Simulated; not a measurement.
Results of a calculation; reference values are marked as such.
All-electron atom: Lr XX in [Hg] 5f4.

Level of theory: Dirac Kohn-Sham, relativistic LDA (MacDonald-Vosko exchange, VWN5 correlation), spin-unpolarised, spherical densities, finite nucleus; open shells fill j = l - 1/2 first; Fermi nuclear charge, rms radius 5.95 fm (estimated from 0.836 A^(1/3) + 0.57 fm) (a radial shooting solver on a logarithmic mesh with Libxc functionals).

Energy parts (hartree):
part                       energy
total                 -37484.8496
kinetic                49087.0796
electron-nucleus      -98523.0443
Hartree                12403.6139
exchange-correlation    -452.4987

Orbitals (lengths in bohr, moments of r in powers of bohr):
| orbital | occ. | eigenvalue (hartree) | <r> | <r^4> | <r^2> | <1/r> |
|---|---|---|---|---|---|---|
| 1s1/2 | 2 | -5599.833 | 0.01150 | 1.069e-07 | 0.0001892 | 151.5 |
| 2s1/2 | 2 | -1107.339 | 0.04731 | 0.00001359 | 0.002729 | 39.44 |
| 2p1/2 | 2 | -1074.542 | 0.03757 | 7.436e-06 | 0.001822 | 39.53 |
| 2p3/2 | 4 | -828.0584 | 0.04935 | 0.00001742 | 0.002972 | 25.92 |
| 3s1/2 | 2 | -301.1240 | 0.1239 | 0.0004818 | 0.01775 | 14.13 |
| 3p1/2 | 2 | -285.6936 | 0.1154 | 0.0003976 | 0.01571 | 14.08 |
| 3p3/2 | 4 | -227.1404 | 0.1364 | 0.0007357 | 0.02168 | 10.44 |
| 3d3/2 | 4 | -203.0290 | 0.1167 | 0.0004504 | 0.01600 | 10.36 |
| 3d5/2 | 6 | -191.9706 | 0.1227 | 0.0005321 | 0.01755 | 9.718 |
| 4s1/2 | 2 | -92.81249 | 0.2663 | 0.009217 | 0.08029 | 6.076 |
| 4p1/2 | 2 | -85.52673 | 0.2626 | 0.009067 | 0.07872 | 5.977 |
| 4p3/2 | 4 | -69.33412 | 0.3021 | 0.01555 | 0.1037 | 4.729 |
| 4d3/2 | 4 | -57.88554 | 0.2944 | 0.01518 | 0.09983 | 4.566 |
| 4d5/2 | 6 | -55.03788 | 0.3055 | 0.01744 | 0.1072 | 4.339 |
| 4f5/2 | 6 | -39.90308 | 0.2860 | 0.01532 | 0.09471 | 4.118 |
| 4f7/2 | 8 | -39.09014 | 0.2912 | 0.01635 | 0.09804 | 4.033 |
| 5s1/2 | 2 | -33.15890 | 0.5303 | 0.1365 | 0.3144 | 2.820 |
| 5p1/2 | 2 | -30.03389 | 0.5420 | 0.1520 | 0.3296 | 2.719 |
| 5p3/2 | 4 | -25.49134 | 0.6155 | 0.2501 | 0.4242 | 2.253 |
| 5d3/2 | 4 | -20.81980 | 0.6513 | 0.3269 | 0.4785 | 2.076 |
| 5d5/2 | 6 | -20.09716 | 0.6724 | 0.3696 | 0.5095 | 1.992 |
| 5f5/2 | 4 | -14.51192 | 0.7533 | 0.6251 | 0.6464 | 1.708 |
| 5f7/2 | 0 | -14.34882 | 0.7633 | 0.6567 | 0.6633 | 1.681 |
| 6s1/2 | 2 | -15.45453 | 0.9896 | 1.570 | 1.085 | 1.427 |

The highest occupied level is 5f5/2 at -394.89 eV. The density falls to 0.001 e/bohr^3 at r = 1.94 bohr.

Cost: the calculation behind this took 0.16 s of wall time on one thread (processor not recorded).
